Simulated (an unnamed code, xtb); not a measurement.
One start relaxed at several levels (xtb for GFN2-xTB, else the unnamed code in def2-TZVPD; the unnamed code runs restricted): [AlF4]− (intended: SMILES [F][Al-]([F])([F])[F]), every atom displaced at random, sigma 0.30 A.

```xyz
5

Al     0.0168     0.0251    -0.0028
F     -0.1988     0.7953    -1.2338
F     -0.1657     0.7653     0.9835
F     -1.0675    -0.5122     0.1296
F      1.4150    -1.0735     0.1235
```
Charge -1, spin multiplicity 1.

Bonds are judged by distance (1.2 times the sum of covalent radii, 1.32 for bridging hydrogen, 1.5 where pieces are held stiffly; atoms across a flat four-ring of two O, N, S or halogen bridges, and doubly bridged s-block atoms, are not joined).

```tsv
level	first stationary point	lowering from it (kcal/mol)	final structure	point group	Al–F bonds (Å)	lowest mode (cm⁻¹)	rough cost (core-s, shared machine)
GFN2-xTB	minimum	0.0	same bonds	Td	1.684	150	-
PBE	minimum	0.0	same bonds	Td	1.709	188	100
PBE0	minimum	0.0	same bonds	Td	1.689	196	200
```
